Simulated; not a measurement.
Values are calculated unless marked as measured or tabulated.
Spin polarisation of the 4d4 shell in Mo2+. Start: [Kr] 4d(up 2, down 2); electrons of 4d are moved from spin down to spin up, other shells keep equal spins. Level of theory: non-relativistic Kohn-Sham, SCAN, spin-polarised, spherical densities, point nucleus; meta-GGA in the generalised Kohn-Sham scheme (a radial shooting solver on a logarithmic mesh with Libxc functionals). Estimate the energy gained and the exchange splitting at a moment of 3 Bohr magnetons.

Answer. At moment 3 the spin-polarisation energy is -2.164 eV and the 4d exchange splitting 2.963 eV, that is 0.988 eV per Bohr magneton; E = -I m^2/4 would give I = 0.962 eV.

Timing: two timed runs behind this took 0.13 s of wall time each, on one thread (processor not recorded).
